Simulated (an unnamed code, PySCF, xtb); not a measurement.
Reaction R1 + 2 R2 → P1, each structure at its B3LYP-D3(BJ)/def2-TZVP stationary point, reached from a drawn start (curvature not checked).
R1, F2H2 (SMILES F.F) (charge 0, multiplicity 1):
| atom | x (Å) | y (Å) | z (Å) |
|---|---|---|---|
| F | -1.4875 | -0.7592 | 0.0000 |
| H | -0.8058 | -0.1238 | 0.0000 |
| F | 0.7838 | 0.7305 | 0.0000 |
| H | 1.5096 | 0.1525 | 0.0000 |
P1, F4H4 (SMILES F.F.F.F) (charge 0, multiplicity 1):
```xyz
8

F     -3.72525    -0.77771     0.00000
H     -2.98664    -0.20194     0.00000
F     -1.54015     0.71895     0.00000
H     -0.73581     0.22381     0.00000
F      0.68695    -0.58755     0.00000
H      1.50346    -0.11745     0.00000
F      3.00613     0.61950     0.00000
H      3.79130     0.12239     0.00000
```
R2, HF (SMILES F) (charge 0, multiplicity 1):
```json
[
 {"atom": "F", "x (Å)": "0.0000", "y (Å)": "0.0000", "z (Å)": "0.4622"},
 {"atom": "H", "x (Å)": "0.0000", "y (Å)": "0.0000", "z (Å)": "-0.4622"}
]
```

| level | reaction energy (kcal/mol) | minus MP2/CBS(aug-cc-pVTZ, aug-cc-pVQZ) + ΔCCSD(T)/aug-cc-pVTZ |
|---|---|---|
| GFN1-xTB | -12.91 | 0.19 |
| PBE/def2-TZVPPD | -13.83 | -0.73 |
| PBE-D3(BJ)/def2-TZVPPD | -14.40 | -1.30 |
| revPBE-D3(BJ)/def2-TZVPPD | -11.25 | 1.85 |
| PBE0/def2-TZVPPD | -13.39 | -0.29 |
| PBE0-D4/def2-TZVPPD | -13.82 | -0.72 |
| M06-2X/def2-TZVPPD | -13.41 | -0.31 |
| CAM-B3LYP-D3(BJ)/def2-TZVPPD | -15.17 | -2.07 |
| MP2/aug-cc-pVQZ | -13.01 | 0.10 |
| MP2/CBS(aug-cc-pVTZ, aug-cc-pVQZ) | -12.92 | 0.18 |
| SCS-MP2/aug-cc-pVTZ | -12.22 | 0.88 |
| SCS-MP2/aug-cc-pVQZ | -11.98 | 1.12 |
| CCSD/aug-cc-pVTZ | -12.74 | 0.36 |
| MP2/CBS(aug-cc-pVTZ, aug-cc-pVQZ) + ΔCCSD(T)/aug-cc-pVTZ | -13.10 | 0.00 |

 The comparison column counts from a level with limits of its own.

P less R. No zero-point or thermal terms. One arrangement of each flexible species, with no search for the lowest. No counterpoise correction.

Correlated levels freeze the cores. CBS(a, b) extrapolates the correlation energy as X⁻³ and adds the Hartree–Fock energy of set b.

Run with the unnamed code (Gaussian basis) for Hartree–Fock, density functionals and correlated methods; PySCF for M06-2X and the D3/D4 terms; xtb for the GFN methods. No computed number here is a measurement.

The unnamed code is a quantum-chemistry and plane-wave program.
